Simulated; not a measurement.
**A relaxation, step by step**

C₅H₁₂OZn, closed shell, PBE0-D4/def2-TZVP. Settings:

```yaml
hamiltonian: {xc: pbe0, dispersion: d4}
relax: {f_tol: 0.005, max_steps: 200}
```

Start, a step off a saddle point along its unstable mode:

```
19
angstrom
Zn -0.9463 0.5071 -1.1338
C -0.1518 -1.1937 0.3322
C -2.3173 0.3074 -2.4495
O 0.3052 1.4188 -0.2116
C 0.6458 0.2890 0.5404
C 0.4097 0.6291 2.0225
C 2.1284 -0.0215 0.2645
H -1.2251 -1.2833 0.6330
H -0.0824 -1.7606 -0.6352
H 0.4143 -1.8045 1.0637
H -1.8673 0.6748 -3.3744
H -3.1067 1.0032 -2.1586
H -2.7296 -0.6838 -2.6032
H 0.6900 -0.2053 2.6664
H -0.6457 0.8686 2.1714
H 0.9831 1.5185 2.3242
H 2.4731 -0.8669 0.8608
H 2.2577 -0.2461 -0.7970
H 2.7648 0.8492 0.4842
```

```csv
step,energy less the last (meV),largest force component (eV/Å)
1,1103.7,1.093
2,579.9,1.382
3,181.6,1.249
4,144.6,0.734
5,41.7,0.435
6,16.3,0.443
7,3.2,0.161
8,0.2,0.011
9,0.0,0.005
10,0.0,0.003
```

Step 7, positions (Å) and forces (eV/Å):

```csv
atom,x,y,z,Fx,Fy,Fz
Zn1,-1.168,0.676,-1.425,-0.083,-0.014,-0.068
C2,0.040,-1.321,0.581,-0.011,-0.161,0.069
C3,-2.532,0.535,-2.767,-0.043,-0.032,-0.048
O4,0.091,0.954,-0.212,0.154,0.063,0.134
C5,0.686,0.050,0.687,0.037,0.118,-0.007
C6,0.507,0.603,2.096,0.019,-0.006,0.013
C7,2.171,-0.046,0.354,0.014,-0.001,0.026
H8,-1.026,-1.253,0.819,-0.016,-0.025,-0.033
H9,0.161,-1.714,-0.434,-0.035,-0.030,-0.017
H10,0.489,-2.044,1.270,-0.021,0.048,-0.039
H11,-2.160,0.857,-3.742,-0.011,-0.017,0.045
H12,-3.397,1.150,-2.507,0.030,-0.022,-0.007
H13,-2.864,-0.504,-2.851,-0.001,0.049,-0.016
H14,0.972,-0.045,2.846,-0.009,0.023,-0.026
H15,-0.556,0.699,2.330,-0.016,-0.001,0.009
H16,0.961,1.594,2.161,-0.011,0.003,0.015
H17,2.695,-0.716,1.042,-0.014,0.025,-0.019
H18,2.306,-0.420,-0.664,0.005,-0.012,-0.020
H19,2.625,0.945,0.416,0.011,-0.008,-0.013
```

Last step (10):

```xyz
19
angstrom
Zn -1.1619 0.6895 -1.4122
C 0.0254 -1.3045 0.5631
C -2.5244 0.5166 -2.7547
O 0.1070 0.9895 -0.2013
C 0.6873 0.0650 0.6852
C 0.5099 0.5992 2.1028
C 2.1713 -0.0475 0.3511
H -1.0435 -1.2314 0.7910
H 0.1452 -1.6957 -0.4536
H 0.4619 -2.0340 1.2503
H -2.1490 0.8329 -3.7299
H -3.3931 1.1290 -2.5050
H -2.8497 -0.5228 -2.8340
H 0.9832 -0.0534 2.8413
H -0.5528 0.6828 2.3433
H 0.9545 1.5933 2.1801
H 2.6903 -0.7170 1.0424
H 2.3013 -0.4298 -0.6646
H 2.6370 0.9384 0.4048
```

Time: 40 s of wall clock on 5 CPU threads of an AMD EPYC 7R13 and a share of one NVIDIA H100; the host was shared. Peak host memory: 0.97 GiB.
